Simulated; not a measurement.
Calculated with an electronic-structure code (gas phase, PBE0-D4/def2-TZVP geometries, no zero-point term in ΔE). CBS: MP2 limit from def2 TZ/QZ plus the TZ coupled-cluster correction, frozen cores. This one scheme is used for every species. Functionals use def2-TZVPP. For Ge outer-core shells are correlated without core-valence functions, which leaves a few kJ/mol of doubt a bond. Scalar relativity is left out up to krypton. Each species was taken in one conformer, which may not be the lowest.

Reaction (formal exchange of groups at a Ge–S bond): `C[SiH2][GeH2][SH]` + CH₄ → `C[SiH2][GeH2][CH3]` + H₂S

| level | ΔE (kJ/mol) |
| --- | --- |
| PBE-D4 | 73.5 |
| PBE0 | 71.9 |
| MP2/def2-TZVPP | 68.8 |
| CCSD(T)/def2-TZVPP | 65.2 |

Q: What does CCSD(T)/CBS give? (Best estimate.)

A: The calculation gave: +67.7 kJ/mol. The listed levels differ from it by 5.8, 4.2, 1.1, -2.5 kJ/mol.

Largest T1 diagnostic among the species: 0.011.

In def2-TZVPP, CCSD(T) changes the Hartree–Fock value by −7.5 kJ/mol (the triples alone add +0.9 kJ/mol) and MP2 changes it by −3.9 kJ/mol.

CCSD(T)/CBS has its own doubt, a few kJ/mol and more with outer-core shells, so smaller differences from it don't rank the levels.

Wall-clock times of runs on species here: PBE0-D4/def2-TZVP relaxation (4 runs), 0.6 to 46 s each. They ran on 2 to 4 threads of AMD EPYC 7R13 or Arm Neoverse V1 (where recorded), plus one NVIDIA H100 GPU for one of the runs. Some shared hosts and GPUs; development build.
